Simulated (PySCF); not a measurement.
Compound: C6H6O3.
Numbering: `[CH3:1][C:2](=[O:3])[c:4]1[cH:5][cH:6][c:7]([OH:8])[o:9]1`

Probes without a nucleus sit at each ring's centroid and 1 Å off its mean plane on both sides; NICS is minus the shielding there, NICSzz its component along the normal. Level: GIAO PBE0/pcSseg-1 (PySCF, non-relativistic, gas phase) on the GFN2-xTB geometry, one conformer.

Ring bond lengths (Å), with Mayer bond orders in brackets: C4–C5 1.375 (1.50), C5–C6 1.407 (1.30), C6–C7 1.370 (1.49), C7–O9 1.337 (1.12), O9–C4 1.374 (0.94).

**Question.** Give the NICS values of each ring in ppm.

**Answer.** 
```tsv
ring	type	NICS(0)	NICS(1), two faces	NICS(1)zz, two faces	rms pucker (Å)	centre to ring atoms, mean (Å)
C4–C5–C6–C7–O9	5-membered ring with O; formal bonds all aromatic	-11.0	-8.9 / -8.9	-20.8 / -20.8	0.00	1.17
```

**Question.** What do they say, and how far can they be read as aromaticity?

**Answer.** 
- C4–C5–C6–C7–O9: mean NICS(1)zz -20.8 ppm, shielded. The ring is flat and has no four-coordinate atom; by the NICS criterion it is aromatic.

**Question.** How equal are the bonds by HOMA? HOMA takes Krygowski's 1993 parameters.

**Answer.** 
- C4–C5–C6–C7–O9: HOMA 0.42; the largest term is that of O9–C4, α(R − Ropt)² = 1.86.

**Question.** What is the mean of the two in-plane components of NICS at the first NICS(1) probe listed for ring C4–C5–C6–C7–O9, 1 Å off the ring?

**Answer.** The isotropic value is a third of the trace: (3 × -8.9 − (-20.8))/2 = -3.0 ppm.

Time: 25 s of wall time; peak memory 0.83 GiB. Hardware: Arm Neoverse V1, one thread (shared host). This is the whole shielding run at PBE0/pcSseg-1, SCF included.

The values belong to the conformer `[CH3:1][C:2](=[O:3])[c:4]1[cH:5][cH:6][c:7]([OH:8])[o:9]1`: C1–C2–C4–C5 180°, H–O8–C7–C6 180°.
